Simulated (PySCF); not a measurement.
This PySCF input asks for the NMR shieldings of SMILES [Ga@H-]([N+]#CCC)([CH3])[S]C, C5H12GaNS; the geometry comes from GFN2-xTB.

```python
import basis_set_exchange as bse
import numpy as np
from pyscf import gto, dft
from pyscf.prop import nmr

atoms = """
C    -2.279449    1.448654    2.337124
C    -1.699065    1.550036    0.922489
C    -0.879637    0.419515    0.612920
N    -0.226985   -0.498668    0.386602
Ga    1.182730   -1.571699   -0.809352
C     0.121966   -3.167680   -1.439596
S     1.544051    0.113369   -2.276242
C     2.624653    1.179615   -1.247021
H    -1.482741    1.398478    3.074989
H    -2.898121    0.560237    2.434006
H    -2.890492    2.323348    2.541422
H    -1.085289    2.450424    0.823365
H    -2.500472    1.599182    0.179165
H     2.230575   -1.538852    0.357096
H    -0.531226   -3.569746   -0.660954
H     0.768233   -3.981959   -1.779735
H    -0.504697   -2.873507   -2.288430
H     2.758409    0.741901   -0.255621
H     3.584269    1.270682   -1.747196
H     2.158139    2.157348   -1.168068
"""
names = dict.fromkeys(["C", "N", "Ga", "S", "H"], "pcSseg-1")
basis = {el: gto.basis.parse(bse.get_basis(n, elements=[el], fmt="nwchem")) for el, n in names.items()}
mol = gto.M(atom=atoms, basis=basis, charge=0, verbose=0)
mf = dft.RKS(mol, xc="PBE0")
mf.grids.level = 2
mf.grids.alignment = dft.numint.BLKSIZE   # the property module wants whole blocks of grid points
mf.conv_tol = 1e-9
mf.kernel()

calc = nmr.RKS(mf)   # GIAO
C = mf.mo_coeff
Co = C[:, mf.mo_occ > 0]
resp = mf.gen_response(singlet=True, hermi=2)
def vind(x):   # induced exchange potential for any number of trial vectors
    d = np.einsum("pi,xij,qj->xpq", C, 2 * x.reshape(-1, C.shape[1], Co.shape[1]), Co, optimize=True)
    return np.einsum("xpq,pi,qj->xij", resp(d - d.transpose(0, 2, 1)), C, Co, optimize=True).ravel()
mo1, _ = nmr.rhf.solve_mo1(calc, with_cphf=vind)
sigma = calc.kernel(mo1)
for i, s in enumerate(sigma):   # ppm
    print("%2d %-2s %9.2f" % (i, mol.atom_pure_symbol(i), np.trace(s) / 3))
```

Question: What are the results?

Answer: 
```
 0 C     174.47
 1 C     175.04
 2 C      52.74
 3 N       6.23
 4 Ga   1384.88
 5 C     192.70
 6 S     647.30
 7 C     168.15
 8 H      30.26
 9 H      30.28
10 H      30.41
11 H      29.18
12 H      29.18
13 H      26.82
14 H      31.81
15 H      31.66
16 H      31.55
17 H      29.38
18 H      29.18
19 H      29.55
```

These numbers come from an equivalent density-fitted implementation of the same equations, which agrees with the script to about 0.01 ppm for H and up to a few tenths of a ppm for heavy atoms, so last digits may differ.

Relativistic effects, spin–orbit coupling among them, are left out; they matter for Ga and for the light atoms bonded to it.

Size and cost of the density-fitted run: 227 basis functions, 95 s wall time on 1 thread of an Arm Neoverse N1, shared host; peak memory 0.96 GiB.
